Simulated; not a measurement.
## Cost against result

Saddle point of C₂H₆AlCl₂N, singlet (CH₃AlCl₂ ([CH3][Al]([Cl])[Cl]) + CH₃N ([CH2][NH]) → C₂H₆AlCl₂N ([CH3][CH2][NH][Al]([Cl])[Cl]); bonds formed: C2–C6; dative contacts that become bonds: Al1–N5; bonds broken: Al1–C2), PBE0-D4/def2-TZVP structure:

Al1  (-0.844, -0.371, -0.764)
C2  (0.308, -0.808, 0.934)
Cl3  (-0.284, -1.668, -2.319)
Cl4  (-2.830, -0.327, -0.071)
N5  (-0.205, 1.402, -0.931)
C6  (0.812, 0.974, -0.167)
H7  (-0.113, -1.819, 0.777)
H8  (-0.140, -0.407, 1.843)
H9  (1.374, -0.975, 1.071)
H10  (-0.800, 2.063, -0.442)
H11  (1.617, 0.453, -0.680)
H12  (1.106, 1.483, 0.749)
(Å)

Barriers are electronic and count from the start structure reached by relaxing down the imaginary mode.

Basis: as named in each row; cores frozen in the correlated methods. B3LYP uses VWN-RPA correlation. Extrapolation: Hartree–Fock as exp(−7.88 √X), correlation as X^−2.97.

Times are rough, for one single point on 8 threads of a shared host (Intel Xeon).

The estimate by CCSD(T) at an estimated basis limit (MP2 extrapolated from triple and quadruple zeta, plus CCSD(T) − MP2 in triple zeta) is 35.61 kcal/mol.

| method | basis | time (s) | barrier (kcal/mol) | method less estimate |
| --- | --- | --- | --- | --- |
| HF | STO-3G | under 1 | 67.31 | 31.70 |
| PBE-D4 | STO-3G | 1 | 40.04 | 4.44 |
| SPW92 | def2-SVP | 2 | 25.40 | -10.20 |
| PBE-D4 | def2-SVP | 2 | 29.86 | -5.75 |
| B3LYP-D4 | 6-31G | 2 | 50.50 | 14.89 |
| PBE0-D4 | def2-SVP | 3 | 33.06 | -2.54 |
| SPW92 | def2-TZVPP | 3 | 24.06 | -11.54 |
| PBE-D4 | def2-TZVPP | 4 | 28.14 | -7.46 |
| BLYP-D4 | def2-TZVPP | 4 | 32.71 | -2.89 |
| B3LYP-D4 | def2-TZVPP | 6 | 34.61 | -0.99 |
| BHLYP-D4 | def2-TZVPP | 6 | 37.97 | 2.37 |
| r2SCAN-D4 | def2-TZVPP | 6 | 28.79 | -6.82 |
| PBE0-D4 | def2-TZVPP | 6 | 30.77 | -4.83 |
| CAM-B3LYP-D4 | def2-TZVPP | 6 | 36.28 | 0.67 |
| wB97M-V | def2-SVP | 8 | 36.22 | 0.61 |
| r2SCAN0-D4 | def2-TZVPP | 8 | 31.10 | -4.50 |
| RPA on PBE | def2-TZVPP | 9 | 33.84 | -1.76 |
| PBE-QIDH | def2-TZVPP | 10 | 32.85 | -2.76 |
| B97M-V | def2-TZVPP | 11 | 32.20 | -3.41 |
| B2PLYP | def2-TZVPP | 11 | 35.31 | -0.30 |
| wB97X-V | def2-TZVPP | 12 | 34.74 | -0.87 |
| CCSD(T) | def2-SVP | 13 | 40.23 | 4.62 |
| wB97M-V | def2-TZVPP | 13 | 34.24 | -1.36 |
| MP2 | def2-QZVPP | 48 | 34.30 | -1.30 |
| CCSD(T) | def2-TZVPP | 270 | 35.76 | 0.16 |

All methods are single points on the PBE0-D4 structures.

No T1 diagnostic of these runs exceeds 0.014.

Labels in which every atom is bracketed show which atoms are joined, not bond orders.
